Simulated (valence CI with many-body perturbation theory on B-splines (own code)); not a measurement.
**E1 line list for No71+**

Computed by relativistic CI+MBPT: three valence electrons over a frozen Dirac-Fock core [Ar] 3d10, radial functions for each j: 11 s, 11 p, 10 d, 8 f, 5 g, 2 h, with the one-electron correlation potential Σ1 (screened to all orders), the two-electron term Σ2, the three-electron term Σ3, Breit, model QED; selected single and double excitations, second order for the rest, scaled by the run's own slope (own B-spline code, finite nucleus).

No measured spectrum was set against this ion. As an estimate, large intervals hold to a few tenths of a per cent, small ones and those within an open d or f shell to about a per cent.

Lines 101 to 150 of 554 in falling wavelength, among levels below 175.41 Ry, chosen from the strongest by gf and those to the six lowest levels. Wavelengths and rates use the calculated energies. Electric multipoles are in the length gauge, E1 and E2 with the static RPA response of the core. Weak lines are less certain than strong ones. Lines between different terms over intervals too small for the method are left out, as are lines whose strength nearly cancels. Where a level lies close to another of its J and parity, the split of strength between their lines is uncertain. The highest levels of a list are the least certain.

Levels are named by their leading jj configuration (3d3/2^4 stands for four electrons in 3d with j = 3/2), which in mixed levels can hold well under half, so a name can repeat and another be missing. Letters in brackets count levels of one name in rising energy.

| λ vac (Å) | Upper | Lower | A (s⁻¹) | S (a.u.) |
| --- | --- | --- | --- | --- |
| 40.00 | (4s 4p3/2 4f7/2) J=9/2 [b] | (4s 4p3/2 4d5/2) J=7/2 [b] | 4.37e+11 | 1.38e-01 |
| 39.77 | (4s 4p3/2 4f7/2) J=3/2 | (4s 4p3/2 4d5/2) J=3/2 [a] | 2.80e+11 | 3.47e-02 |
| 39.76 | (4s 4d3/2 4f7/2) J=9/2 [a] | (4s 4d3/2 4d5/2) J=7/2 [a] | 3.34e+11 | 1.04e-01 |
| 39.70 | (4s 4d5/2 4f7/2) J=11/2 [b] | (4s 4d5/2^2) J=9/2 | 1.16e+12 | 4.30e-01 |
| 39.59 | (4s 4p3/2 4f7/2) J=5/2 [a] | (4s 4p3/2 4d5/2) J=5/2 [a] | 2.09e+11 | 3.83e-02 |
| 39.45 | (4p1/2 4p3/2 4f7/2) J=11/2 | (4p1/2 4p3/2 4d5/2) J=9/2 | 5.03e+11 | 1.83e-01 |
| 39.31 | (4s 4d3/2 4f7/2) J=11/2 | (4s 4d3/2 4d5/2) J=9/2 | 3.20e+11 | 1.15e-01 |
| 39.31 | (4p1/2 4p3/2 4f7/2) J=9/2 [a] | (4p1/2 4p3/2 4d5/2) J=7/2 [a] | 6.34e+11 | 1.90e-01 |
| 39.24 | (4p1/2 4p3/2 4f7/2) J=9/2 [b] | (4p1/2 4p3/2 4d5/2) J=9/2 | 1.45e+11 | 4.34e-02 |
| 39.00 | (4s 4p3/2 4f7/2) J=11/2 | (4s 4p3/2 4d5/2) J=9/2 | 6.22e+11 | 2.19e-01 |
| 38.86 | (4p1/2 4p3/2 4f7/2) J=5/2 [b] | (4p1/2 4p3/2 4d5/2) J=5/2 [a] | 2.03e+11 | 3.53e-02 |
| 38.82 | (4p1/2 4p3/2 4f7/2) J=7/2 [a] | (4p1/2 4p3/2 4d5/2) J=7/2 [a] | 1.45e+11 | 3.35e-02 |
| 38.45 | (4s 4p3/2 4f7/2) J=9/2 [b] | (4s 4p3/2 4d5/2) J=7/2 [a] | 2.31e+11 | 6.48e-02 |
| 38.24 | (4s 4p3/2 4f7/2) J=9/2 [a] | (4s 4p3/2 4d5/2) J=9/2 | 1.99e+11 | 5.50e-02 |
| 36.08 | (4s 4p1/2 4d5/2) J=5/2 [a] | (4s 4p1/2 4p3/2) J=3/2 [b] | 1.50e+10 | 2.08e-03 |
| 36.00 | (4s 4d5/2 4f5/2) J=11/2 | (4s 4p3/2 4f7/2) J=9/2 [a] | 2.40e+11 | 6.64e-02 |
| 35.69 | (4s 4d3/2 4d5/2) J=7/2 [b] | (4s 4p3/2 4d3/2) J=5/2 [b] | 1.76e+11 | 3.16e-02 |
| 35.68 | (4s 4d5/2 4f7/2) J=5/2 [a] | (4s 4p3/2 4f7/2) J=5/2 [b] | 3.95e+11 | 5.32e-02 |
| 35.57 | (4s 4p3/2 4d5/2) J=3/2 [a] | (4s 4p3/2^2) J=3/2 | 5.04e+11 | 4.48e-02 |
| 35.50 | (4s 4d5/2^2) J=5/2 | (4s 4p3/2 4d5/2) J=3/2 [b] | 5.60e+11 | 7.42e-02 |
| 35.44 | (4s 4d5/2 4f7/2) J=7/2 [a] | (4s 4p3/2 4f7/2) J=7/2 [b] | 4.49e+11 | 7.88e-02 |
| 35.41 | (4s 4d5/2 4f7/2) J=11/2 [a] | (4s 4p3/2 4f7/2) J=9/2 [b] | 9.07e+11 | 2.38e-01 |
| 35.15 | (4p1/2 4d3/2 4d5/2) J=7/2 [a] | (4p1/2 4p3/2 4d3/2) J=7/2 | 2.51e+11 | 4.31e-02 |
| 35.06 | (4s 4d5/2 4f5/2) J=9/2 [b] | (4s 4p3/2 4f5/2) J=7/2 [b] | 1.36e+12 | 2.90e-01 |
| 34.97 | (4p1/2 4d5/2^2) J=3/2 | (4p1/2 4p3/2 4d5/2) J=1/2 | 7.14e+11 | 6.03e-02 |
| 34.93 | (4s 4d3/2 4d5/2) J=5/2 [b] | (4s 4p3/2 4d3/2) J=5/2 [b] | 3.84e+11 | 4.85e-02 |
| 34.92 | (4s 4d5/2^2) J=3/2 | (4s 4p3/2 4d5/2) J=5/2 [b] | 3.63e+11 | 3.05e-02 |
| 34.91 | (4s 4d5/2^2) J=9/2 | (4s 4p3/2 4d5/2) J=7/2 [b] | 8.73e+11 | 1.83e-01 |
| 34.89 | (4p1/2 4d3/2 4d5/2) J=9/2 | (4p1/2 4p3/2 4d3/2) J=7/2 | 2.04e+11 | 4.28e-02 |
| 34.85 | (4s 4d5/2 4f5/2) J=5/2 [b] | (4s 4p3/2 4f5/2) J=3/2 [b] | 5.33e+11 | 6.67e-02 |
| 34.84 | (4p1/2 4d5/2^2) J=5/2 | (4p1/2 4p3/2 4d5/2) J=3/2 [b] | 7.29e+11 | 9.14e-02 |
| 34.84 | (4s 4d5/2^2) J=7/2 | (4s 4p3/2 4d5/2) J=5/2 [b] | 2.29e+12 | 3.83e-01 |
| 34.70 | (4p1/2 4d3/2 4d5/2) J=5/2 [b] | (4p1/2 4p3/2 4d3/2) J=5/2 [b] | 2.79e+11 | 3.46e-02 |
| 34.69 | (4s 4d5/2 4f7/2) J=11/2 [b] | (4s 4p3/2 4f7/2) J=9/2 [b] | 1.99e+11 | 4.92e-02 |
| 34.67 | (4s 4d3/2 4d5/2) J=7/2 [a] | (4s 4p3/2 4d3/2) J=7/2 | 2.18e+11 | 3.59e-02 |
| 34.66 | (4p1/2 4d5/2^2) J=7/2 | (4p1/2 4p3/2 4d5/2) J=5/2 [b] | 2.24e+12 | 3.69e-01 |
| 34.60 | (4p1/2 4d5/2^2) J=9/2 | (4p1/2 4p3/2 4d5/2) J=7/2 [b] | 1.94e+12 | 3.96e-01 |
| 34.57 | (4s 4d5/2 4f5/2) J=7/2 [b] | (4s 4p3/2 4f5/2) J=5/2 [b] | 1.07e+12 | 1.75e-01 |
| 34.56 | (4s 4d5/2 4f5/2) J=3/2 [b] | (4s 4p3/2 4f5/2) J=3/2 [b] | 4.68e+11 | 3.82e-02 |
| 34.50 | (4s 4d5/2 4f7/2) J=9/2 [a] | (4s 4p3/2 4f5/2) J=7/2 [b] | 2.69e+11 | 5.46e-02 |
| 34.45 | (4s 4d5/2^2) J=3/2 | (4s 4p3/2 4d5/2) J=3/2 [b] | 6.67e+11 | 5.39e-02 |
| 34.37 | (4s 4d5/2 4f5/2) J=9/2 [b] | (4s 4p3/2 4f7/2) J=7/2 [a] | 6.26e+11 | 1.25e-01 |
| 34.35 | (4s 4d5/2 4f7/2) J=7/2 [b] | (4s 4p3/2 4f7/2) J=7/2 [b] | 4.07e+11 | 6.51e-02 |
| 34.33 | (4p1/2 4p3/2 4d5/2) J=3/2 [a] | (4p1/2 4p3/2^2) J=3/2 | 6.91e+11 | 5.52e-02 |
| 34.30 | (4s 4p1/2 4d5/2) J=5/2 [a] | (4s 4p1/2 4p3/2) J=5/2 | 4.22e+10 | 5.04e-03 |
| 34.30 | (4p1/2 4p3/2 4d5/2) J=5/2 [a] | (4p1/2 4p3/2^2) J=5/2 | 6.51e+11 | 7.78e-02 |
| 34.27 | (4s 4d3/2 4d5/2) J=5/2 [b] | (4s 4p3/2 4d3/2) J=3/2 [b] | 2.47e+11 | 2.95e-02 |
| 34.27 | (4p1/2 4d5/2^2) J=5/2 | (4p1/2 4p3/2 4d5/2) J=7/2 [b] | 2.94e+11 | 3.50e-02 |
| 34.19 | (4s 4d5/2 4f7/2) J=9/2 [a] | (4s 4p3/2 4f7/2) J=9/2 [a] | 6.77e+11 | 1.34e-01 |
| 34.18 | (4p1/2 4d3/2 4d5/2) J=5/2 [a] | (4p1/2 4p3/2 4d3/2) J=3/2 [a] | 2.92e+11 | 3.45e-02 |

The run behind this took 2 min of wall time on one thread of Arm Neoverse V1. The host was shared, so the time is rough.
